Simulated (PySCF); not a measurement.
A GIAO shielding run with PySCF (density fitting, non-relativistic, gas phase) on `CC#[N+][GaH2-][C](F)=C(F)F`, C4H5F3GaN:

```
$ OMP_NUM_THREADS=1 python probes_run.py task.json out

{"job": {"kind": "nmr", "xc": "PBE0", "basis": "pcSseg-1"}, "charge": 0, "multiplicity": 1}
C      2.889202     0.971740     0.462851
C      1.893753    -0.013760     0.110474
N      1.080242    -0.781484    -0.163339
Ga    -0.865234    -1.572342    -0.321074
C     -1.612384     0.082145     0.540938
F     -0.776478     1.045390     1.012041
C     -2.914709     0.308282     0.700899
F     -3.827036    -0.551002     0.286776
F     -3.473358     1.355605     1.264155
H      3.434910     0.649315     1.360830
H      2.379873     1.924159     0.670465
H      3.598267     1.107382    -0.365840
H     -1.047201    -1.691607    -1.876984
H     -0.766919    -2.848885     0.589871
```

Hardware: 1 thread of an Arm Neoverse V2, shared host. The job also computes population analyses, field gradients.

**Question.** How large is the calculation?

**Answer.** 94 electrons, 202 basis functions and 1120 auxiliary functions.

**Question.** How long does it take, and how much memory does it need?

**Answer.** 32 s of wall time, with 12 SCF cycles and 5 response iterations; peak memory 1.1 GiB. Times on a shared host scatter by some tens of per cent.

**Question.** And these other runs on the same molecule and hardware: GIAO shielding at wB97X-D/pcSseg-1; spin–spin coupling at B3LYP/pcJ-1 (pcSseg-1 on Ga)?

**Answer.** wB97X-D/pcSseg-1: 202 functions, 41 s; B3LYP/pcJ-1 (pcSseg-1 on Ga): 307 functions, 2 min.
